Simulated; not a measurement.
C2H4OSe, SMILES [Se]1COC1.

Geometry optimised at PBE-D3(BJ)/def2-SVP. This is a generated structure with no PubChem entry under its InChIKey; it may be hypothetical.

Two levels are set side by side: PBE/def2-SVPD and CAM-B3LYP/def2-SVPD. Energy differences of separate SCF runs at the same geometry; the states with an electron removed or added have multiplicity 2 and 2. Differences are taken from unrounded values.

```
quantity                           CAM-B3LYP
---------------------------------  ---------
vertical ionisation energy (eV)         8.81
vertical singlet–triplet gap (eV)       3.16
```

Task: What does PBE give, and how far is it from CAM-B3LYP? (An estimate is asked for; the answer gives what the named calculation found.)

Result: 
| quantity | PBE | PBE minus CAM-B3LYP |
|---|---|---|
| vertical ionisation energy (eV) | 8.44 | -0.37 |
| vertical singlet–triplet gap (eV) | 2.93 | -0.23 |
